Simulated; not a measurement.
Values are calculated unless marked as measured or tabulated.
Db IV, configuration [Rn] 5f14 6d2 (the NIST ground configuration). Code: a radial shooting solver on a logarithmic mesh with Libxc functionals. Model: Dirac Kohn-Sham, BLYP, spin-unpolarised, spherical densities, finite nucleus; open shells fill j = l - 1/2 first; Fermi nuclear charge, rms radius 5.96 fm (estimated from 0.836 A^(1/3) + 0.57 fm).

Unscreened Slater integrals over Kohn-Sham orbitals (hartree). Large and small components are both included. Empty in this configuration: 7s1/2.

F0(6d3/2,6d3/2): 0.44547
F2(6d3/2,6d3/2): 0.23802
F0(6d3/2,5f7/2): 0.55287
F2(6d3/2,5f7/2): 0.17167
G3(6d3/2,5f7/2): 0.064439
G5(6d3/2,5f7/2): 0.049607
F0(6d3/2,5f5/2): 0.55485
F2(6d3/2,5f5/2): 0.16720
G1(6d3/2,5f5/2): 0.073825
G3(6d3/2,5f5/2): 0.059799
F0(6d3/2,6p3/2): 0.50649
F2(6d3/2,6p3/2): 0.25380
G1(6d3/2,6p3/2): 0.29914
G3(6d3/2,6p3/2): 0.18671
F0(6d3/2,7s1/2): 0.37456
G2(6d3/2,7s1/2): 0.13546
F0(5f7/2,5f7/2): 0.99552
F2(5f7/2,5f7/2): 0.49792
F4(5f7/2,5f7/2): 0.32744
F6(5f7/2,5f7/2): 0.24145
F0(5f7/2,5f5/2): 1.0094
F2(5f7/2,5f5/2): 0.50498
F4(5f7/2,5f5/2): 0.33225
G2(5f7/2,5f5/2): 0.50385
G4(5f7/2,5f5/2): 0.33164
G6(5f7/2,5f5/2): 0.24466
F0(5f7/2,6p3/2): 0.71471
F2(5f7/2,6p3/2): 0.28965
G2(5f7/2,6p3/2): 0.15813
G4(5f7/2,6p3/2): 0.12115
F0(5f7/2,7s1/2): 0.42585
G3(5f7/2,7s1/2): 0.023292
F0(5f5/2,5f5/2): 1.0238
F2(5f5/2,5f5/2): 0.51283
F4(5f5/2,5f5/2): 0.33773
F0(5f5/2,6p3/2): 0.71910
F2(5f5/2,6p3/2): 0.28519
G2(5f5/2,6p3/2): 0.14864
G4(5f5/2,6p3/2): 0.11501
F0(5f5/2,7s1/2): 0.42692
G3(5f5/2,7s1/2): 0.022241
F0(6p3/2,6p3/2): 0.61156
F2(6p3/2,6p3/2): 0.33507
F0(6p3/2,7s1/2): 0.40242
G1(6p3/2,7s1/2): 0.061457
F0(7s1/2,7s1/2): 0.33776

The run behind this took 0.22 s of wall time on one thread of Arm Neoverse V2. The host was shared with other jobs.
